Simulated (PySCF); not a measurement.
Screening by computed properties: pick the candidate that meets the target.

Species are written as SMILES; each is one conformer at its optimised geometry, gas phase, non-relativistic unless stated. Electronic properties by PySCF.

The conformers computed, where there is a choice (atom-mapped SMILES and torsion angles):
- `[CH3:1][C:2]([CH3:3])([CH3:4])[C@@H:5]1[CH2:6][NH:7]1`: C1–C2–C5–C6 -88°
- `[CH2:1]=[CH:2][CH2:3][O:4][c:5]1[cH:6][cH:7][c:8]([OH:9])[cH:10][cH:11]1`: C1–C2–C3–O4 -148°, C2–C3–O4–C5 70°, C3–O4–C5–C6 0°, H–O9–C8–C7 1°

The conformers of `C=C[C@@H]1CC(F)=C[C@@H]1C#N` and `CC(=S)[C@H]1CCN([SiH3])C1` aren't listed.

**Question.** Wanted: HOMO–LUMO gap below 5 eV (PBE0/pcSseg-1) and HOMO energy above -7.3 eV (PBE0/pcSseg-1), at GFN2-xTB geometries. Which candidate meets both?
A. `CC(C)(C)[C@@H]1CN1`
B. `CC(=S)[C@H]1CCN([SiH3])C1`
C. `C=CCOc1ccc(O)cc1`
D. `C=C[C@@H]1CC(F)=C[C@@H]1C#N`

**Answer.** B. Computed values:
```csv
species,HOMO–LUMO gap,HOMO energy
CC(=S)[C@H]1CCN([SiH3])C1,4.36 eV,-6.10 eV
C=CCOc1ccc(O)cc1,5.56 eV,-5.91 eV
C=C[C@@H]1CC(F)=C[C@@H]1C#N,7.54 eV,-7.72 eV
CC(C)(C)[C@@H]1CN1,8.29 eV,-6.95 eV
```

Time and hardware: 4 timed runs behind this (PBE0/pcSseg-1 NMR shielding; inputs of 18 to 22 atoms) needed 24 s to 2.8 min of wall time each, on one thread of AMD EPYC or Arm Neoverse V2 (where recorded). Some hosts were shared, so the times are rough.
